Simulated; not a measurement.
Reaction (ligand exchange at the Si–O bond): `N[SiH2]OBF` + `CCO` → `CCO[SiH2]N` + `OBF`

Program: an electronic-structure code. Geometries: PBE0-D4/def2-TZVP. ΔE: electronic, gas phase. CBS: MP2 limit from def2 TZ/QZ plus the TZ coupled-cluster correction, frozen cores. This one scheme is used for every species. DFT in def2-TZVPP. B3LYP here is the variant with VWN-RPA as its local correlation; programs differ in this. Each species was taken in one conformer, which may not be the lowest.

`N[SiH2]OBF`:

Cartesian coordinates in Å:
```
N -2.051 -0.057 0.151
Si -0.452 0.473 0.366
O 0.659 -0.507 -0.403
B 1.991 -0.505 -0.529
F 2.720 0.452 0.047
H -2.539 0.084 -0.718
H -2.413 -0.850 0.655
H -0.145 0.435 1.813
H -0.331 1.824 -0.227
H 2.561 -1.349 -1.155
```

`CCO`:

Z-matrix (Å, degrees):
```
C
C 1 1.513
H 1 1.092 2 110.6
H 1 1.093 2 110.8 3 120.4
H 1 1.095 2 111.1 3 -120.1
O 2 1.413 1 112.9 3 56.8
H 2 1.099 1 110.2 3 -178.8
H 2 1.093 1 110.3 3 -60.9
H 6 0.961 2 108.2 1 58.8
```

`CCO[SiH2]N`:

```xyz
14

C    -2.245   -0.538   -0.499
C    -0.866    0.071   -0.529
O     0.000   -0.682    0.294
Si    1.620   -0.408    0.376
N     2.110    1.112    0.976
H    -2.635   -0.549    0.521
H    -2.218   -1.567   -0.865
H    -2.931    0.036   -1.127
H    -0.903    1.111   -0.178
H    -0.483    0.090   -1.560
H     2.099   -1.476    1.280
H     2.195   -0.487   -0.994
H     1.982    1.391    1.934
H     2.275    1.898    0.371
```

`OBF`:

Z-matrix (Å, degrees):
```
B
O 1 1.344
F 1 1.332 2 120.3
H 1 1.192 2 120.1 3 -180.0
H 2 0.963 1 113.4 3 -0.0
```

```json
{"level": "PBE-D4", "ΔE (kJ/mol)": "-6.6", "difference from CCSD(T)/CBS": "-2.7"}
{"level": "PBE0-D4", "ΔE (kJ/mol)": "-5.0", "difference from CCSD(T)/CBS": "-1.1"}
{"level": "B3LYP-D4", "ΔE (kJ/mol)": "-4.9", "difference from CCSD(T)/CBS": "-1.0"}
{"level": "ωB97X-V", "ΔE (kJ/mol)": "-4.0", "difference from CCSD(T)/CBS": "-0.1"}
{"level": "PBE0", "ΔE (kJ/mol)": "-3.2", "difference from CCSD(T)/CBS": "0.7"}
{"level": "HF/def2-TZVPP", "ΔE (kJ/mol)": "2.2", "difference from CCSD(T)/CBS": "6.1"}
{"level": "MP2/def2-TZVPP", "ΔE (kJ/mol)": "-5.9", "difference from CCSD(T)/CBS": "-2.0"}
{"level": "MP2/def2-QZVPP", "ΔE (kJ/mol)": "-5.5", "difference from CCSD(T)/CBS": "-1.6"}
{"level": "HF/CBS(def2)", "ΔE (kJ/mol)": "2.8", "difference from CCSD(T)/CBS": "6.7"}
{"level": "CCSD/CBS(def2)", "ΔE (kJ/mol)": "-2.7", "difference from CCSD(T)/CBS": "1.2"}
{"level": "CCSD(T)/CBS", "ΔE (kJ/mol)": "-3.9", "difference from CCSD(T)/CBS": "0"}
```

Largest T1 diagnostic among the species: 0.013.

In def2-TZVPP, CCSD(T) changes the Hartree–Fock value by −6.6 kJ/mol (the triples alone add −1.2 kJ/mol) and MP2 changes it by −8.2 kJ/mol.

CCSD(T)/CBS has its own doubt, a few kJ/mol and more with outer-core shells, so smaller differences from it don't rank the levels.

Wall times of runs on species here (5 to 14 atoms): PBE-D4/def2-TZVPP single point (4 runs), 2.1 to 3.5 s each on 2 to 4 threads; B3LYP-D4/def2-TZVPP single point (4 runs), 2.2 to 7 s each on 2 to 4 threads; wB97X-V/def2-TZVPP single point (4 runs), 5.5 to 11 s each on 2 to 4 threads; PBE0-D4/def2-TZVP relaxation (4 runs), 14 s to 2.7 min each on 2 to 4 threads; PBE0-D4/def2-TZVP vibrational analysis (2 runs), 33 to 63 s each on 2 threads; CCSD(T)/def2-TZVPP single point (4 runs), 9.5 s to 6.5 min each on 2 to 4 threads. They ran on Arm Neoverse N1 or Arm Neoverse V1 (where recorded). Some hosts were shared, and the program was a development build.
